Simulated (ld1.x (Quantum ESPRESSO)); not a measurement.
# Cutoff test, Mn, ultrasoft

- Element: Mn
- Generator: ld1.x (Quantum ESPRESSO) 7.5
- Type: ultrasoft
- Functional: LDA (PZ)
- Relativity: scalar-relativistic
- Frozen core: [Ar]
- Valence charge: 7
- Reference configuration: 3d5 4s1 4p0 (charge +1)
- Partial waves: 4s (bound): rcut 1.85, rcutus 2.10 bohr; 4s channel at 1.2 Ry: rcut 1.85, rcutus 2.10 bohr; 4p (bound, empty): rcut 2.30, rcutus 2.90 bohr; 4p channel at 0.2 Ry: rcut 2.30, rcutus 2.90 bohr; 3d (bound): rcut 1.40, rcutus 1.65 bohr; 3d channel at 0.6 Ry: rcut 1.40, rcutus 1.65 bohr
- Local potential: all-electron potential smoothed inside 2.10 bohr (lloc = -1)
- Core correction: Bessel-smoothed model core, default radius (core density twice the valence density)
- Augmentation charge: PSQ, inside the norm-conserving radii

The pseudo-atom Hamiltonian at the reference potential is diagonalised in spherical Bessel functions j_l(qr) that vanish at 20 bohr, with q² up to the cutoff. All-electron valence levels (Ry): 4s -0.8945, 4p -0.5435, 3d -1.1181.

Question: How do the lowest levels (Ry) of each channel move with the cutoff, and are there ghosts?

Answer:

```json
{"cutoff (Ry)": "8", "s #1": "-0.8933", "p #1": "-0.5435", "d #1": "-0.4779", "d #2": "-0.1282", "f #1": "-0.0540", "Σ f·Δε (mRy)": "3202.4"}
{"cutoff (Ry)": "12", "s #1": "-0.8943", "p #1": "-0.5435", "d #1": "-0.7752", "d #2": "-0.1554", "f #1": "-0.0540", "Σ f·Δε (mRy)": "1714.7"}
{"cutoff (Ry)": "18", "s #1": "-0.8945", "p #1": "-0.5435", "d #1": "-1.0171", "d #2": "-0.1698", "f #1": "-0.0540", "Σ f·Δε (mRy)": "505.3"}
{"cutoff (Ry)": "25", "s #1": "-0.8945", "p #1": "-0.5435", "d #1": "-1.0893", "d #2": "-0.1744", "f #1": "-0.0540", "Σ f·Δε (mRy)": "144.1"}
{"cutoff (Ry)": "40", "s #1": "-0.8945", "p #1": "-0.5435", "d #1": "-1.1175", "d #2": "-0.1790", "f #1": "-0.0540", "Σ f·Δε (mRy)": "3.1"}
{"cutoff (Ry)": "50", "s #1": "-0.8945", "p #1": "-0.5435", "d #1": "-1.1177", "d #2": "-0.1801", "f #1": "-0.0540", "Σ f·Δε (mRy)": "2.3"}
{"cutoff (Ry)": "60", "s #1": "-0.8945", "p #1": "-0.5435", "d #1": "-1.1180", "d #2": "-0.1802", "f #1": "-0.0540", "Σ f·Δε (mRy)": "0.7"}
{"cutoff (Ry)": "80", "s #1": "-0.8945", "p #1": "-0.5435", "d #1": "-1.1181", "d #2": "-0.1802", "f #1": "-0.0540", "Σ f·Δε (mRy)": "0.3"}
{"cutoff (Ry)": "400", "s #1": "-0.8945", "p #1": "-0.5435", "d #1": "-1.1181", "d #2": "-0.1802", "f #1": "-0.0540", "Σ f·Δε (mRy)": "0.0"}
```

Result: no extra level below or beside the all-electron valence levels (s, p, d, f tested); 10 mRy is reached at 40 Ry and 1 mRy at 60 Ry.

Test run stopped at test 1 of 9 (negative rho).

The calculation behind this took 0.85 s on one thread (processor not recorded).
